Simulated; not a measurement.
Harmonic frequencies (cm⁻¹) at PBE0-D4/def2-TZVP from the program: 62, 113, 195, 318, 358, 459, 554, 607, 619, 702, 854, 926, 964, 1038, 1223, 1251, 1406, 1435, 1492, 1502, 1937, 3017, 3033, 3049, 3095, 3103, 3956.

Each molecule was computed in one conformer, which needn't be the lowest.

(1) Which molecule is it?
A. `CC[O][AlH2]`
B. `[CH3][Al]([CH3])[OH]`
C. `C[CH2][AlH][OH]`
D. `CO[CH2][AlH2]`

## Answers

(1) C.

Wall times of runs on species here: PBE0-D4/def2-TZVP vibrational analysis (4 runs), 1.8 to 4.7 min each. They ran on 2 threads of Arm Neoverse V1 (where recorded). Some shared hosts; development build.
